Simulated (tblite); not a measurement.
C6H10O (charge +1 and doublet state).
Bonds: C1–C2, C2–C3, C3–C4, C4–C5, C5–C6, C6–O7, C3–O7. Hydrogens: H8, H9, H10 on C1; H11, H12 on C2; H13 on C4; H14, H15 on C5; H16, H17 on C6.

Computed with GFN2-xTB (tblite), gas phase: L-BFGS steps from a force-field or distance-geometry start until the largest atomic force falls under 0.01 eV/Å.

Step 0: E = -584.5711 eV
```
atom  x, y, z in Å  |  force x, y, z in eV/Å
C1      2.5552    0.2263    0.5471    1.841  -0.383   0.489
C2      1.4753   -0.6738    0.0391   -1.039  -0.117   0.549
C3      0.0893   -0.2091    0.2722   -2.721  -0.301   0.292
C4     -1.1026   -0.9942   -0.1828    2.471   3.604  -1.247
C5     -2.1890    0.0328   -0.1324   -1.162  -1.630   0.273
C6     -1.7180    0.9193    0.9879   -1.521   0.387   0.140
O7     -0.3422    0.9345    0.8547    2.189  -1.760  -0.056
H8      2.8785   -0.1201    1.5733   -0.521   0.787  -0.838
H9      2.3040    1.2895    0.5286    0.095  -0.361   0.139
H10     3.4628    0.0352   -0.0739   -0.574   0.454   0.392
H11     1.5770   -0.8665   -1.0396   -0.030  -0.057   0.181
H12     1.5667   -1.6603    0.5563   -0.163   0.340  -0.507
H13    -0.8830   -1.4238   -1.1418   -0.431  -1.243   0.255
H14    -3.1713   -0.4483    0.1067    0.485   0.477  -0.513
H15    -2.2706    0.6236   -1.0751   -0.063  -0.634   0.267
H16    -2.1603    1.9313    0.8913    0.533  -0.303   0.408
H17    -2.0787    0.4158    1.9280    0.613   0.742  -0.224
```

Step 1: E = -585.0926 eV
```
atom  x, y, z in Å  |  force x, y, z in eV/Å
C1      2.5815    0.2208    0.5541   -0.023  -0.096   0.020
C2      1.4604   -0.6754    0.0469   -0.583   0.236   0.319
C3      0.0504   -0.2134    0.2764    0.136  -0.313   0.037
C4     -1.0673   -0.9427   -0.2006    0.683   1.793  -1.803
C5     -2.2056    0.0095   -0.1285   -0.034  -0.217   0.145
C6     -1.7397    0.9249    0.9898   -0.089  -0.226  -0.215
O7     -0.3109    0.9094    0.8538    0.100  -0.523   0.685
H8      2.8711   -0.1088    1.5613   -0.196   0.500  -0.141
H9      2.3054    1.2843    0.5304    0.203  -0.460   0.154
H10     3.4546    0.0417   -0.0683    0.050   0.232  -0.012
H11     1.5766   -0.8674   -1.0370   -0.113   0.017   0.360
H12     1.5643   -1.6555    0.5492   -0.183   0.116  -0.327
H13    -0.8892   -1.4417   -1.1380   -0.338  -1.068   0.410
H14    -3.1644   -0.4415    0.0994   -0.249  -0.092  -0.306
H15    -2.2715    0.6145   -1.0713   -0.146  -0.672   0.328
H16    -2.1527    1.9270    0.8971    0.328   0.158   0.297
H17    -2.0700    0.4265    1.9248    0.455   0.614   0.050
```

Step 2: E = -585.3210 eV
```
atom  x, y, z in Å  |  force x, y, z in eV/Å
C1      2.5882    0.2174    0.5564   -0.607  -0.061  -0.230
C2      1.4444   -0.6711    0.0556    0.107   0.155   0.054
C3      0.0426   -0.2210    0.2783    1.037   0.198   0.027
C4     -1.0437   -0.8919   -0.2423   -0.380   0.476  -1.637
C5     -2.2108   -0.0013   -0.1245    0.255   0.311  -0.029
C6     -1.7474    0.9217    0.9860    0.425  -0.149  -0.174
O7     -0.3003    0.8918    0.8676   -0.514   0.030   0.961
H8      2.8651   -0.0954    1.5552   -0.019   0.286   0.279
H9      2.3099    1.2735    0.5341    0.142  -0.214   0.125
H10     3.4533    0.0482   -0.0670    0.192   0.097  -0.139
H11     1.5742   -0.8673   -1.0290   -0.169   0.059   0.386
H12     1.5600   -1.6518    0.5405   -0.168  -0.032  -0.180
H13    -0.8978   -1.4684   -1.1286   -0.234  -1.005   0.145
H14    -3.1676   -0.4415    0.0911   -0.391  -0.329  -0.199
H15    -2.2748    0.5982   -1.0635   -0.248  -0.459   0.161
H16    -2.1439    1.9290    0.9047    0.289   0.196   0.201
H17    -2.0583    0.4419    1.9250    0.282   0.441   0.248
```

Problem. Estimate the geometry and energy of step 3. (The exact step hangs on the optimiser's Hessian estimate; all steps are aligned on step 2, rigid shifts and turns removed.)

Solution. E = -585.5215 eV, largest force 1.098 eV/Å
```
atom  x, y, z in Å  |  force x, y, z in eV/Å
C1      2.5855    0.2122    0.5543   -0.500  -0.049  -0.170
C2      1.4338   -0.6655    0.0641    0.644  -0.022  -0.138
C3      0.0511   -0.2214    0.2814    0.427   0.369  -0.297
C4     -1.0289   -0.8361   -0.3110   -0.236  -0.257  -0.804
C5     -2.2129   -0.0071   -0.1218    0.141   0.479  -0.116
C6     -1.7483    0.9183    0.9803    0.637  -0.027   0.072
O7     -0.2970    0.8748    0.8985   -0.622   0.191   0.885
H8      2.8589   -0.0775    1.5549    0.072   0.120   0.426
H9      2.3163    1.2608    0.5398    0.004   0.126   0.049
H10     3.4547    0.0562   -0.0679    0.137  -0.009  -0.133
H11     1.5685   -0.8661   -1.0142   -0.179   0.067   0.192
H12     1.5527   -1.6490    0.5290   -0.122  -0.189  -0.006
H13    -0.9102   -1.5135   -1.1189   -0.157  -0.802  -0.090
H14    -3.1766   -0.4474    0.0794   -0.194  -0.383  -0.123
H15    -2.2830    0.5752   -1.0542   -0.395  -0.043  -0.180
H16    -2.1295    1.9335    0.9157    0.270   0.167   0.077
H17    -2.0422    0.4646    1.9302    0.075   0.262   0.357
```

The energy changes by -0.2005 eV. The first-order estimate −F·Δx gives -0.2862 eV and the mean of the old and new forces, exact on a quadratic surface, -0.2012 eV. The step makes an angle of 39° with the force vector and moves no atom by more than 0.090 Å.

The cost below is that of the whole relaxation. On an Arm Neoverse V2 with one thread, shared host with 32 logical CPUs at a one-minute load of 21, this took 0.41 s wall.
